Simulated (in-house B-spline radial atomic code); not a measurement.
Configurations of the berkelium ion Bk³⁺, with energies counted from [Rn] (5f5/2)6 (5f7/2)2. Method: Dirac-Hartree-Fock, average of each configuration as written, Fermi nucleus of rms radius 5.81532 fm. Calculated with an all-electron radial atomic-structure program (B-spline basis). Energies include first-order Breit, QED and recoil terms.

Occupations are held fixed; configurations that lie above the ionisation limit could autoionise.

```json
{"configuration": "[Rn] (5f7/2)8", "E - E(ref) (eV)": "6.824", "highest orbital": "5f7/2", "its <r> (bohr)": "1.152"}
{"configuration": "[Rn] (5f5/2)1 (5f7/2)7", "E - E(ref) (eV)": "7.2078", "highest orbital": "5f7/2", "its <r> (bohr)": "1.154"}
{"configuration": "[Rn] (5f5/2)6 (5f7/2)1 (8f5/2)1", "E - E(ref) (eV)": "28.641", "highest orbital": "8f5/2", "its <r> (bohr)": "12.33"}
{"configuration": "[Xe] 4f14 5d10 (5f5/2)4 (5f7/2)4 6s2 (6p1/2)2 (6p3/2)3 (9d3/2)1", "E - E(ref) (eV)": "50.874", "highest orbital": "9d3/2", "its <r> (bohr)": "12.7"}
{"configuration": "[Xe] 4f14 5d10 (5f5/2)2 (5f7/2)6 6s2 (6p1/2)2 (6p3/2)3 (6g9/2)1", "E - E(ref) (eV)": "53.524", "highest orbital": "6g9/2", "its <r> (bohr)": "10.89"}
{"configuration": "[Xe] 4f14 (5d3/2)3 (5d5/2)6 (5f7/2)8 6s2 6p6 9s1", "E - E(ref) (eV)": "163.47", "highest orbital": "9s1/2", "its <r> (bohr)": "8.954"}
{"configuration": "[Xe] 4f14 (5d3/2)3 (5d5/2)6 (5f5/2)2 (5f7/2)6 6s2 6p6 (9g7/2)1", "E - E(ref) (eV)": "172.83", "highest orbital": "9g7/2", "its <r> (bohr)": "27.7"}
```

Order these further configurations by energy, lowest first.
A. [Rn] (5f5/2)2 (5f7/2)5 10s1
B. [Rn] (5f5/2)5 (5f7/2)3
C. [Xe] 4f14 (5d3/2)3 (5d5/2)6 (5f5/2)4 (5f7/2)4 6s2 6p6 (10g9/2)1
D. [Rn] (5f5/2)3 (5f7/2)4 8s1
E. [Rn] (5f5/2)4 (5f7/2)3 (5g7/2)1

B (2.6528 eV), D (27.186 eV), E (31.333 eV), A (36.744 eV), C (173.64 eV).

How far above the reference does [Rn] (5f5/2)3 (5f7/2)4 (7d5/2)1 lie?

27.792 eV; its least bound orbital is 7d5/2 with <r> = 5.246 bohr.

How far above the reference does [Xe] 4f14 (5d3/2)4 (5d5/2)5 (5f5/2)5 (5f7/2)3 6s2 6p6 8s1 lie?

144.83 eV; its least bound orbital is 8s1/2 with <r> = 5.656 bohr.

Run times: 15 timed runs behind this took 1.9 to 7.6 s of wall time each (median 2.2 s), on one thread (processor not recorded).
